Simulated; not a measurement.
Results of a calculation; reference values are marked as such.
Bh II, configuration [Rn] 5f14 6d4 7s2.

Level of theory: Dirac Kohn-Sham, relativistic LDA (MacDonald-Vosko exchange, VWN5 correlation), spin-unpolarised, spherical densities, finite nucleus; open shells are shared between the two j in proportion to 2j + 1; Fermi nuclear charge, rms radius 5.97 fm (a radial shooting solver on a logarithmic mesh with Libxc functionals).

Energy parts (Ry):
total: -83299.4596
kinetic: 112629.3945
electron-nucleus: -225088.1112
Hartree: 30152.0251
exchange-correlation: -992.7679

Orbitals (lengths in bohr, moments of r in powers of bohr):
[
 {"orbital": "1s1/2", "occ.": "2", "eigenvalue (Ry)": "-12331.18", "<r>": "0.01077", "small-component weight": "1.82e-01"},
 {"orbital": "2s1/2", "occ.": "2", "eigenvalue (Ry)": "-2452.280", "<r>": "0.04420", "small-component weight": "4.43e-02"},
 {"orbital": "2p1/2", "occ.": "2", "eigenvalue (Ry)": "-2383.100", "<r>": "0.03479", "small-component weight": "4.47e-02"},
 {"orbital": "2p3/2", "occ.": "4", "eigenvalue (Ry)": "-1778.054", "<r>": "0.04722", "small-component weight": "3.50e-02"},
 {"orbital": "3s1/2", "occ.": "2", "eigenvalue (Ry)": "-649.1009", "<r>": "0.1163", "small-component weight": "1.55e-02"},
 {"orbital": "3p1/2", "occ.": "2", "eigenvalue (Ry)": "-616.1373", "<r>": "0.1080", "small-component weight": "1.56e-02"},
 {"orbital": "3p3/2", "occ.": "4", "eigenvalue (Ry)": "-471.1441", "<r>": "0.1301", "small-component weight": "1.27e-02"},
 {"orbital": "3d3/2", "occ.": "4", "eigenvalue (Ry)": "-419.8645", "<r>": "0.1111", "small-component weight": "1.26e-02"},
 {"orbital": "3d5/2", "occ.": "6", "eigenvalue (Ry)": "-393.4735", "<r>": "0.1173", "small-component weight": "1.19e-02"},
 {"orbital": "4s1/2", "occ.": "2", "eigenvalue (Ry)": "-180.5415", "<r>": "0.2497", "small-component weight": "5.97e-03"},
 {"orbital": "4p1/2", "occ.": "2", "eigenvalue (Ry)": "-164.7285", "<r>": "0.2456", "small-component weight": "5.89e-03"},
 {"orbital": "4p3/2", "occ.": "4", "eigenvalue (Ry)": "-124.1394", "<r>": "0.2868", "small-component weight": "4.76e-03"},
 {"orbital": "4d3/2", "occ.": "4", "eigenvalue (Ry)": "-99.45971", "<r>": "0.2786", "small-component weight": "4.55e-03"},
 {"orbital": "4d5/2", "occ.": "6", "eigenvalue (Ry)": "-92.54524", "<r>": "0.2899", "small-component weight": "4.30e-03"},
 {"orbital": "4f5/2", "occ.": "6", "eigenvalue (Ry)": "-59.87804", "<r>": "0.2698", "small-component weight": "3.96e-03"},
 {"orbital": "4f7/2", "occ.": "8", "eigenvalue (Ry)": "-57.87506", "<r>": "0.2751", "small-component weight": "3.86e-03"},
 {"orbital": "5s1/2", "occ.": "2", "eigenvalue (Ry)": "-44.78869", "<r>": "0.4986", "small-component weight": "2.20e-03"},
 {"orbital": "5p1/2", "occ.": "2", "eigenvalue (Ry)": "-37.92069", "<r>": "0.5092", "small-component weight": "2.09e-03"},
 {"orbital": "5p3/2", "occ.": "4", "eigenvalue (Ry)": "-26.68949", "<r>": "0.5931", "small-component weight": "1.64e-03"},
 {"orbital": "5d3/2", "occ.": "4", "eigenvalue (Ry)": "-16.68061", "<r>": "0.6351", "small-component weight": "1.40e-03"},
 {"orbital": "5d5/2", "occ.": "6", "eigenvalue (Ry)": "-15.04281", "<r>": "0.6620", "small-component weight": "1.31e-03"},
 {"orbital": "5f5/2", "occ.": "6", "eigenvalue (Ry)": "-3.52578", "<r>": "0.8206", "small-component weight": "8.59e-04"},
 {"orbital": "5f7/2", "occ.": "8", "eigenvalue (Ry)": "-3.22466", "<r>": "0.8427", "small-component weight": "8.20e-04"},
 {"orbital": "6s1/2", "occ.": "2", "eigenvalue (Ry)": "-7.78213", "<r>": "1.059", "small-component weight": "5.86e-04"},
 {"orbital": "6p1/2", "occ.": "2", "eigenvalue (Ry)": "-5.51178", "<r>": "1.149", "small-component weight": "4.95e-04"},
 {"orbital": "6p3/2", "occ.": "4", "eigenvalue (Ry)": "-3.48964", "<r>": "1.399", "small-component weight": "3.35e-04"},
 {"orbital": "6d3/2", "occ.": "1.6", "eigenvalue (Ry)": "-1.06420", "<r>": "1.966", "small-component weight": "1.64e-04"},
 {"orbital": "6d5/2", "occ.": "2.4", "eigenvalue (Ry)": "-0.92652", "<r>": "2.110", "small-component weight": "1.41e-04"},
 {"orbital": "6f5/2", "occ.": "0", "eigenvalue (Ry)": "-0.06925", "<r>": "14.30", "small-component weight": "1.72e-06"},
 {"orbital": "6f7/2", "occ.": "0", "eigenvalue (Ry)": "-0.06921", "<r>": "14.33", "small-component weight": "1.71e-06"},
 {"orbital": "7s1/2", "occ.": "2", "eigenvalue (Ry)": "-1.11244", "<r>": "2.699", "small-component weight": "8.71e-05"},
 {"orbital": "7p1/2", "occ.": "0", "eigenvalue (Ry)": "-0.68079", "<r>": "3.274", "small-component weight": "5.70e-05"},
 {"orbital": "7p3/2", "occ.": "0", "eigenvalue (Ry)": "-0.49144", "<r>": "4.014", "small-component weight": "3.83e-05"}
]

The highest occupied level is 6d5/2 at -12.606 eV. The electron density at the nucleus is 2.196e+07 e/bohr^3.

The calculation behind this took 0.33 s of wall time on one thread (processor not recorded).
